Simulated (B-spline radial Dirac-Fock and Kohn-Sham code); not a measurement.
Cm³⁶⁺: scattering cross sections and density moments

System: the Cm³⁶⁺ ion, [Kr] 4d10 4f14.

Calculated with a radial B-spline solver, using Dirac-Fock orbitals of the configuration average with a finite nucleus.

* Sum of ⟨r⟩: 12.99 bohr
* Sum of ⟨r²⟩: 4.082 bohr²
* Sum of ⟨1/r⟩: 806.08 per bohr
* Langevin diamagnetic susceptibility: -3.23 × 10⁻⁶ cm³/mol
* Lamb shielding (α²/3)Σ⟨1/r⟩: 14310 ppm

Coherent scattering is the Thomson cross section weighted by f₀², without anomalous dispersion; incoherent scattering is Klein-Nishina weighted by S. The Lamb formula is the non-relativistic shielding expression. Electron correlation is left out. A dash stands where the photon energy is too low for the impulse approximation behind that column.

```csv
hν (keV),coherent (b),incoherent (b),incoherent per electron (b)
1,2387,–,–
2,2364,–,–
5,2212,–,–
10,1790,–,–
17.4793,1166,7.554,0.126
50,308.7,17.88,0.298
200,31.63,21.14,0.352
1000,1.591,12.42,0.207
```

Incoherent scattering overtakes coherent scattering between 200 and 1000 keV.
